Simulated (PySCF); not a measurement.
## How does the HOMO–LUMO gap change from KT3/pcSseg-1 to KT2/pcSseg-1?

PySCF (NMR shieldings with GIAOs, density fitting), isolated neutral molecules in closed-shell states, PBE0-D3(BJ)/def2-SVP geometries kept fixed through all settings. KT3: no exact exchange; KT2: no exact exchange.

HOMO–LUMO gap (eV):

```csv
molecule,KT3/pcSseg-1,KT2/pcSseg-1
CC(C)BN,6.55,6.38
BC(=C)CC,4.07,4.00
BC1CCC1,4.78,4.62
C=CBCC,4.56,4.50
[BH3-][NH2+]C1CC1,5.96,?
BCCC=C,3.97,3.88
B/C(C)=C\C,3.71,3.63
```

Q: What should KT2/pcSseg-1 give for `[BH3-][NH2+]C1CC1`?

A: The functional change moves the other 6 molecules by -0.10 eV on average (standard deviation 0.05), which puts `[BH3-][NH2+]C1CC1` at 5.96 − 0.10 = 5.86 eV. A straight line through the pairs, y = 0.964x + 0.06, gives 5.81 eV. The run gave 6.00 eV: the mean change misses by 0.14, the line by 0.19 eV.

Q: Which of the two rules would one have trusted beforehand?

A: Leaving out each listed molecule in turn and predicting it from the rest, the mean change misses by 0.048 eV on average and the line by 0.031; so the fitted line, and for `[BH3-][NH2+]C1CC1` it wasn't the closer one.

Q: How even is the effect, and which conclusions about the order would change?

A: Among the 6 molecules with both values given it runs from -0.17 eV for `CC(C)BN` to -0.06 eV for `C=CBCC`; `[BH3-][NH2+]C1CC1` moves by +0.04 eV, outside this range. The change is not of one sign for all. No pair among the 6 changes order.

Neither level serves as a reference here, and other classes of molecule may behave otherwise.

Wall-clock times with 14 to 15 atoms in the input: KT3/pcSseg-1 NMR shielding (7 runs), 9.8 to 26 s each; KT2/pcSseg-1 NMR shielding (7 runs), 10 to 26 s each. They ran on one thread of various Arm Neoverse and Intel Xeon processors. Each time covers all that its run computed. The hosts were shared with other jobs.
